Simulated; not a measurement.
Cu(NCMe)(N(SiH3)2) (C₂H₉CuN₂Si₂). Charge 0, multiplicity 1. Geometry r2SCAN-D4/def2-SVP, basis def2-TZVP.

```
run  HOMO (eV)  LUMO (eV)
  A      -8.09       0.89
  B      -4.78      -1.98
  C      -5.88      -1.06
  D      -4.93      -1.77
```

Q: The runs used PBE, PBE0, r2SCAN, ωB97M-V. Estimate which is which.

A: A ωB97M-V (range-separated); B PBE (0 % exact exchange); C PBE0 (25 % exact exchange); D r2SCAN (0 % exact exchange). Exact exchange lowers occupied and raises empty levels; among semilocal functionals meta-GGAs tend to open the gap a little, and such runs are hard to tell apart. The gap grows from 2.80 eV (PBE) to 8.99 eV (ωB97M-V).

Cost: 4 timed runs behind this (inputs of 16 atoms) took 4.9 to 25 s of wall time each, on 4 threads of Arm Neoverse V2. The hosts were shared, and the program was a development build.
